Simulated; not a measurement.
Consider the formal loss of a carbene: `CC([SiH3])[AsH2]` → `[SiH3]C[AsH2]` + `[CH2]` (triplet).

Program: an electronic-structure code. Geometries: PBE0-D4/def2-TZVP. ΔE: electronic, gas phase. CCSD(T)/CBS adds triple-zeta CCSD(T) − MP2 to the extrapolated MP2 energy (def2 sets, frozen cores). This one scheme is used for every species. Functionals use def2-TZVPP. HSE06 is defined as in plane-wave codes. Triplets are unrestricted, without spin–orbit coupling. For As outer-core shells are correlated without core-valence functions, which leaves a few kJ/mol of doubt a bond. Scalar relativity is left out up to krypton.

`CC([SiH3])[AsH2]`:

Cartesian coordinates in Å:
```
C -0.305 -0.478 -1.271
C 0.506 -0.174 -0.018
Si -0.429 -0.601 1.555
As 1.150 1.698 0.102
H -1.222 0.119 -1.300
H -0.596 -1.533 -1.315
H 0.260 -0.249 -2.179
H 1.426 -0.771 -0.007
H -0.862 -2.026 1.518
H 0.423 -0.387 2.755
H -1.641 0.255 1.667
H -0.220 2.327 -0.129
H 1.508 1.819 -1.377
```

`[SiH3]C[AsH2]`:

Z-matrix (Å, degrees):
```
Si
C 1 1.867
H 1 1.487 2 109.7
H 1 1.491 2 111.7 3 120.3
H 1 1.487 2 109.7 3 -119.5
As 2 1.981 1 114.3 3 59.8
H 2 1.093 1 111.0 3 -60.9
H 2 1.093 1 111.0 3 -179.5
H 6 1.526 2 95.8 1 -45.9
H 6 1.526 2 95.8 1 46.2
```

`[CH2]` (triplet):

```xyz
3

C     0.256   -0.016   -0.103
H    -0.033    0.997    0.130
H    -0.223   -0.980   -0.028
```

| level | ΔE (kcal/mol) |
| --- | --- |
| HSE06 | 99.3 |
| MP2/def2-SVP | 101.0 |

Question: What does CCSD(T)/CBS give? (An estimate is asked.)

Answer: Computed: +102.1 kcal/mol. The listed levels differ from it by -2.8, -1.1 kcal/mol.

Question: What do rigid-rotor, harmonic-oscillator terms from PBE0-D4/def2-TZVP frequencies (298.15 K, 1 bar) make of the CCSD(T)/CBS value? (An estimate is asked.)

Answer: The calculation gave: ΔZPE = -6.9 kcal/mol, ΔH = +96.7 kcal/mol, ΔS = 166 J/(mol·K), ΔG = +84.9 kcal/mol. Open shells count their whole term as degenerate.

Largest T1 diagnostic among the species: 0.011.

From BLYP to BHLYP (50 % exact exchange), in def2-TZVPP and without D4, ΔE moves by −1.2 kcal/mol. The D4 term adds +3.4 kcal/mol with B3LYP and +1.8 kcal/mol with PBE0; it sums over pairs of atoms, weighted by their polarisabilities, and B3LYP, whose exchange is more repulsive, gets the larger term.

CCSD(T)/CBS has its own doubt, a few kJ/mol and more with outer-core shells, so smaller differences from it don't rank the levels.

B3LYP here is the variant with VWN-RPA as its local correlation; programs differ in this.

Wall times of runs on species here (3 to 13 atoms): PBE0-D4/def2-TZVPP single point (3 runs), 0.5 to 5.5 s each; CCSD(T)/def2-SVP single point (3 runs), 0.46 to 11 s each; PBE0-D4/def2-TZVP relaxation (3 runs), 2.4 to 42 s each; CCSD(T)/def2-TZVPP single point (3 runs), 1 s to 5.1 min each; PBE0-D4/def2-TZVP vibrational analysis (3 runs), 1.9 s to 4.2 min each. They ran on 2 to 4 threads of AMD EPYC 7R13 or Arm Neoverse V1. The hosts were shared, so the times are rough. The program was a development build.
